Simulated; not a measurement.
MgMe(SMe) (C₂H₆MgS). Total charge 0; singlet. Geometry PBE-D4/def2-SVP.

```xyz
10

Mg    0.5487   -0.2036    0.6905
C    -0.3068   -0.9047    2.4728
H    -0.7936   -1.8934    2.3343
H    -1.0785   -0.2065    2.8611
H     0.4594   -1.0236    3.2685
S     1.5547    0.5511   -1.2746
C     0.1165    0.8659   -2.3936
H    -0.5851    0.0098   -2.4481
H     0.5267    1.0279   -3.4096
H    -0.4419    1.7771   -2.1014
```

Question: Estimate the orbital energies around the gap (eV) with revPBE-D4/def2-TZVP, r2SCAN-D4/def2-TZVP, PBE0-D4/def2-SVP, PBE0-D4/def2-TZVP, BHLYP-D4/def2-TZVP.

Answer: 
```tsv
orbital	revPBE-D4/def2-TZVP	r2SCAN-D4/def2-TZVP	PBE0-D4/def2-SVP	PBE0-D4/def2-TZVP	BHLYP-D4/def2-TZVP
HOMO−5	-9.01	-9.38	-10.44	-10.51	-11.90
HOMO−4	-9.01	-9.37	-10.44	-10.51	-11.89
HOMO−3	-8.47	-8.84	-9.80	-9.78	-10.88
HOMO−2	-6.51	-6.77	-7.76	-7.80	-8.91
HOMO−1	-5.64	-5.92	-6.82	-6.84	-7.87
HOMO	-5.10	-5.40	-6.24	-6.32	-7.34
LUMO	-1.49	-1.19	-0.79	-0.92	-0.37
LUMO+1	-1.05	-0.81	-0.38	-0.44	0.18
LUMO+2	-0.53	-0.24	0.10	0.03	0.62
LUMO+3	0.73	1.07	2.02	1.52	2.20
LUMO+4	0.97	1.66	2.15	1.65	2.24
LUMO+5	1.57	2.23	2.54	2.36	3.12
```

Timing: 5 timed runs behind this (inputs of 10 atoms) took 3.7 to 8.6 s of wall time each (median 7 s), on 4 threads of Intel Xeon at 2.5 GHz. For example: PBE0-D4/def2-SVP single point, 3.7 s; r2SCAN-D4/def2-TZVP single point, 8.6 s. This isn't a like-for-like benchmark. The hosts were shared, and the program was a development build.
